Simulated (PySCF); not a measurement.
A GIAO shielding run with PySCF 2.14.0 with density-fitted response routines (density fitting, non-relativistic, gas phase) on SMILES C#CC#C[Si@H](N=C)[SiH2]N, C$_{5}$H$_{8}$N$_{2}$Si$_{2}$:

```
$ OMP_NUM_THREADS=1 python probes_run.py task.json out

{"job": {"kind": "nmr", "xc": "PBE0", "basis": "pcSseg-1"}, "charge": 0, "multiplicity": 1}
C      3.745182    -1.456122    -2.289919
C      2.902012    -0.855461    -1.672060
C      1.945951    -0.183224    -0.979895
C      1.099292     0.442914    -0.373656
Si    -0.264065     1.252757     0.593108
N     -0.301087     0.888513     2.273929
C      0.219518     0.020820     3.003168
Si    -2.325174     0.683149    -0.263810
N     -2.102896    -0.785359    -1.139834
H      4.483499    -1.975511    -2.823350
H      0.069693     2.681886     0.621798
H      0.938132    -0.730690     2.663375
H     -0.035949    -0.013036     4.060222
H     -3.379368     0.360386     0.700433
H     -2.828350     1.803708    -1.084749
H     -2.893696    -1.216339    -1.591103
H     -1.279692    -0.906360    -1.707566
```

Hardware: 1 thread of an Arm Neoverse V1, shared host. The job also computes population analyses, field gradients.

**Question.** How large is the calculation?

**Answer.** 80 electrons, 207 basis functions and 1109 auxiliary functions.

**Question.** How long does it take, and how much memory does it need?

**Answer.** 67 s of wall time, with 15 SCF cycles and 5 response iterations; peak memory 0.93 GiB. Times on a shared host scatter by some tens of per cent.
